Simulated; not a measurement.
Reactions of `CC[SiH](N)[SiH3]`.

Gas-phase electronic energies from the program, PBE0-D4/def2-TZVP geometries. CCSD(T)/CBS adds triple-zeta CCSD(T) − MP2 to the extrapolated MP2 energy (def2 sets, frozen cores). This one scheme is used for every species. Functionals use def2-TZVPP. For Br, Ge outer-core shells are correlated without core-valence functions, which leaves a few kJ/mol of doubt a bond. Scalar relativity is left out up to krypton. One conformer a species, not always the lowest.

```tsv
reaction	CCSD(T)/CBS(def2) (kJ/mol)
`CC[SiH](N)[SiH3]` + HCl → `CC[SiH]([SiH3])Cl` + NH₃	-61
`CC[SiH](N)[SiH3]` + H–F → `CC[SiH](F)[SiH3]` + NH₃	-86
`CC[SiH](N)[SiH3]` + H₂ → `CC[SiH2]N` + SiH₄	?
`CC[SiH](N)[SiH3]` + NH₃ → `N[SiH](N)[SiH3]` + ethane	-64
`CC[SiH](N)[SiH3]` + CH₃OH → `CO[SiH](N)[SiH3]` + ethane	?
`CC[SiH](N)[SiH3]` → `CC[SiH3]` + `N[SiH]`	155
`CC[SiH](N)[SiH3]` + `C[O][GeH]([OH])[O]C` → `CC[O][GeH]([O]C)[O]C` + `N[SiH2][SiH3]`	81
`CC[SiH](N)[SiH3]` + H₂ → `CC[SiH2][SiH3]` + NH₃	?
`CC[SiH](N)[SiH3]` + HCl → `N[SiH]([SiH3])Cl` + ethane	-120
`CC[SiH](N)[SiH3]` + `CO[SiH](O)Br` → `CO[SiH](Br)O[SiH3]` + `CC[SiH2]N`	-107
```

Question: Fill in the missing values. (Best estimate.)

Answer: Computed: `CC[SiH](N)[SiH3]` + H₂ → `CC[SiH2]N` + SiH₄: -23.0 kJ/mol; `CC[SiH](N)[SiH3]` + CH₃OH → `CO[SiH](N)[SiH3]` + ethane: -113.5 kJ/mol; `CC[SiH](N)[SiH3]` + H₂ → `CC[SiH2][SiH3]` + NH₃: +21.9 kJ/mol.

Largest T1 diagnostic: 0.015, for `N[SiH]`.

Wall times of runs on species here: PBE0-D4/def2-TZVP vibrational analysis (15 runs), 0.15 s to 4.4 min each. They ran on 2 to 4 threads of various AMD EPYC, Arm Neoverse and Intel Xeon processors (where recorded), plus one NVIDIA H100 GPU for one of the runs. Some shared hosts and GPUs; development build.
